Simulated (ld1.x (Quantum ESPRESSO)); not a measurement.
## How hard is this Es (Z = 99) TM potential?

```json
{"Element": "einsteinium", "Generator": "ld1.x (Quantum ESPRESSO) 7.5", "Type": "norm-conserving Troullier–Martins (Kleinman–Bylander form)", "Functional": "LDA (PZ)", "Relativity": "scalar-relativistic", "Frozen core": "[Xe] 4f14", "Valence charge": "31", "Reference configuration": "5d10 5f11 6s2 6p6 6d0.5 7s1.5 7p0", "Partial waves": "6p (bound): rc 1.95 bohr; 5d (bound): rc 1.10 bohr; 5f (bound): rc 0.90 bohr; 6s (bound): rc 1.70 bohr", "Local potential": "the s channel", "Core correction": "none"}
```

Occupied shells without a wave of their own: 6d, 7s. They enter only through the test configuration that unscreens the potential.

The pseudo-atom Hamiltonian at the reference potential is diagonalised in spherical Bessel functions j_l(qr) that vanish at 20 bohr, with q² up to the cutoff. All-electron valence levels (Ry): 6p -1.8130, 7p -0.0736, 5d -9.6597, 6d -0.0615, 5f -0.3391, 6s -4.2888, 7s -0.3126.

Problem. How do the lowest levels (Ry) of each channel move with the cutoff, and are there ghosts?

Solution.

| cutoff (Ry) | p #1 | p #2 | d #1 | d #2 | d #3 | f #1 | f #2 | s #1 | s #2 | Σ f·Δε (mRy) |
| --- | --- | --- | --- | --- | --- | --- | --- | --- | --- | --- |
| 8 | -1.7457 | -0.0702 | -0.5233 | 0.0337 | 0.1256 | 0.0890 | 0.2032 | -3.8699 | -0.3039 | 97404.6 |
| 15 | -1.7793 | -0.0733 | -1.6034 | 0.0256 | 0.1075 | 0.0890 | 0.2030 | -4.1016 | -0.3141 | 85919.3 |
| 25 | -1.8083 | -0.0743 | -3.3394 | 0.0171 | 0.0923 | 0.0890 | 0.2029 | -4.2608 | -0.3334 | 68033.4 |
| 35 | -1.8118 | -0.0746 | -5.3948 | 0.0016 | 0.0750 | 0.0890 | 0.2028 | -4.2661 | -0.3357 | 47436.8 |
| 50 | -1.8127 | -0.0746 | -8.1126 | -0.0321 | 0.0586 | 0.0890 | 0.2026 | -4.2848 | -0.3365 | 20197.4 |
| 70 | -1.8131 | -0.0746 | -9.3641 | -0.0444 | 0.0554 | 0.0889 | 0.2016 | -4.2879 | -0.3372 | 7666.7 |
| 100 | -1.8131 | -0.0746 | -9.6478 | -0.0464 | 0.0549 | -0.0227 | 0.0895 | -4.2889 | -0.3372 | 3598.2 |
| 140 | -1.8131 | -0.0746 | -9.6588 | -0.0466 | 0.0549 | -0.2674 | 0.0892 | -4.2889 | -0.3372 | 795.8 |
| 180 | -1.8131 | -0.0746 | -9.6595 | -0.0466 | 0.0549 | -0.3261 | 0.0892 | -4.2889 | -0.3372 | 142.3 |
| 260 | -1.8131 | -0.0746 | -9.6599 | -0.0466 | 0.0549 | -0.3387 | 0.0892 | -4.2890 | -0.3372 | 1.4 |
| 400 | -1.8131 | -0.0746 | -9.6599 | -0.0466 | 0.0549 | -0.3388 | 0.0892 | -4.2890 | -0.3372 | 0.0 |

Result: no extra level below or beside the all-electron valence levels (p, d, f, s tested); 10 mRy is reached at 230 Ry and 1 mRy at 300 Ry.

The potential misses its own reference levels by up to 0.3 eV. Its largest configuration-test error is -781 meV.

The run behind this took 4.5 s of wall time on one thread (processor not recorded).
